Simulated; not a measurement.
The einsteinium ion Es21+, configuration [Xe] 4f14 5d10.

Calculated with a radial shooting solver on a logarithmic mesh with Libxc functionals: scalar-relativistic Kohn-Sham, exchange-only LDA, spin-polarised, spherical densities, point nucleus.

Energy parts (Ry):
part                    energy
total              -67325.3449
kinetic             82300.6997
electron-nucleus  -170592.2150
Hartree             21957.7342
exchange             -991.5639

Orbitals (lengths in bohr, moments of r in powers of bohr):
orbital	occ.	eigenvalue (Ry)	<r>
1s	2	-10271.22	0.01217
2s	2	-2004.639	0.05107
2p	6	-1622.101	0.04874
3s	2	-543.5799	0.1321
3p	6	-439.3093	0.1382
3d	10	-359.6700	0.1262
4s	2	-169.2150	0.2834
4p	6	-135.2086	0.3087
4d	10	-104.8560	0.3186
4f	14	-74.05967	0.3076
5s	2	-63.93946	0.5658
5p	6	-52.58617	0.6315
5d	10	-41.56156	0.7001

The highest occupied level is 5d at -565.47 eV. The density falls to 0.001 e/bohr^3 at r = 1.69 bohr. Summed over all electrons, <r^2> = 12.82 bohr^2, which gives a Langevin (diamagnetic) susceptibility term of -10.2 x 10^-6 cm^3/mol.

The calculation behind this needed 0.33 s on one thread (processor not recorded).
